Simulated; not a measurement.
Reactions of CH7N3Si, SMILES `N=C[SiH](N)N`.

Isolated molecules relaxed with PBE0-D4/def2-TZVP; ΔE leaves out vibrations. CCSD(T)/CBS adds triple-zeta CCSD(T) − MP2 to the extrapolated MP2 energy (def2 sets, frozen cores). This one scheme is used for every species. DFT in def2-TZVPP. Elements past krypton have def2 core potentials. For Sn outer-core shells are correlated without core-valence functions, which leaves a few kJ/mol of doubt a bond. One conformer a species, not always the lowest.

| reaction | r2SCAN-D4 (eV) | PBE-D4 (eV) | ωB97M-V (eV) | CCSD(T)/CBS(def2) (eV) |
| --- | --- | --- | --- | --- |
| `N=C[SiH](N)N` + `CB[SiH3]` → `CB[SiH](N)N` + `N=C[SiH3]` | 0.31 | 0.28 | 0.31 | 0.29 |
| `N=C[SiH](N)N` + CH₃NH₂ → `CNC=N` + `N[SiH2]N` | -0.28 | -0.27 | -0.15 | -0.10 |
| `N=C[SiH](N)N` + `C[CH2][SnH3]` → `C[SiH](N)N` + `N=C[CH2][SnH3]` | -0.52 | -0.48 | -0.46 | -0.44 |
| `N=C[SiH](N)N` + `[SiH3]N[SiH3]` → `N[SiH](N)N[SiH3]` + `N=C[SiH3]` | -0.16 | -0.16 | -0.15 | -0.14 |
| `N=C[SiH](N)N` + `F[CH2][SnH3]` → `N[SiH](N)F` + `N=C[CH2][SnH3]` | -2.79 | -2.62 | -2.73 | -2.83 |
| `N=C[SiH](N)N` + `CO[SiH2]F` → `CO[SiH](N)N` + `N=C[SiH2]F` | 0.02 | 0.03 | 0.05 | 0.06 |
| `N=C[SiH](N)N` + `BC(F)F` → `N=C[SiH2]N` + `NBC(F)F` | -1.03 | -1.10 | -0.99 | -0.95 |
| `N=C[SiH](N)N` + H₂S → `N=CS` + `N[SiH2]N` | 0.09 | 0.07 | 0.20 | 0.22 |

Largest T1 diagnostic: 0.014, for `N=CS`.

Wall times of runs on species here (3 to 14 atoms): PBE-D4/def2-TZVPP single point (22 runs), 0.2 to 14 s each on 2 to 4 threads, plus one NVIDIA H100 GPU for one of the runs; PBE0-D4/def2-TZVP vibrational analysis (17 runs), 2.9 s to 9.6 min each on 2 to 4 threads. They ran on various AMD EPYC, Arm Neoverse and Intel Xeon processors (where recorded). Some hosts and some GPUs were shared with other jobs. The program was a development build.
